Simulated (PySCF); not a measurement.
2,3,3,3-tetrafluoropropene, C3H2F4, SMILES C=C(F)C(F)(F)F, point group Cs.

Force field and properties: B3LYP/pcSseg-1 (PySCF, grid level 2). Vibrational terms come from second-order perturbation theory with semi-diagonal cubic constants, by steps of ±0.6 along the normal coordinates of each isotopologue. The parent has the commonest isotopes.

Equilibrium geometry (Å):

```
atom        x        y        z
  C1  -1.4274  -0.1316   0.0358
  C2  -0.2446   0.4219   0.2255
  F3  -0.0866   1.6141   0.8269
  C4   1.0894  -0.1536  -0.1794
  F5   1.8889  -0.3220   0.8899
  F6   1.7302   0.6647  -1.0344
  F7   0.9384  -1.3475  -0.7793
  H8  -1.5054  -1.0949  -0.4542
  H9  -2.3287   0.3730   0.3684
```

Question: Give the equilibrium and ground-state rotational constants (MHz) of parent; ¹³C at 4.

Answer: 
| species | Ae | Be | Ce | A0 | B0 | C0 | Δ0 (u Å²) | harmonic ZPE (cm⁻¹) |
| --- | --- | --- | --- | --- | --- | --- | --- | --- |
| parent | 3680.9 | 2451.8 | 1988.9 | 3662.3 | 2433.7 | 1977.2 | -90.049 | 10790 |
| ¹³C at 4 | 3680.9 | 2448.4 | 1986.6 | 3662.6 | 2430.5 | 1975.1 | -90.039 | 10731 |

Δ0 = Ic − Ia − Ib from the ground-state constants.

Question: How is the parent's vibrational correction B0 − Be made up?

Answer: 
```csv
axis,harmonic,Coriolis,cubic,total (MHz)
a,3.27,-6.15,-15.7,-18.6
b,2.24,-1.71,-18.6,-18.1
c,1.42,-0.572,-12.5,-11.7
```

Question: And its quartic centrifugal distortion constants from the harmonic force field?

Answer: Asymmetric top, A reduction, Ir representation: ΔJ = 0.248 kHz, ΔJK = 1.08 kHz, ΔK = -0.914 kHz, δJ = 0.0545 kHz, δK = -2.55 kHz.

A mode lies under 250 cm⁻¹, where this perturbation treatment is rough.

The PySCF run behind this (9 atoms in its input) needed 34 min on one thread of AMD EPYC 7R43, with a peak memory of 0.7 GiB. The host was shared with other jobs, which can slow a run.
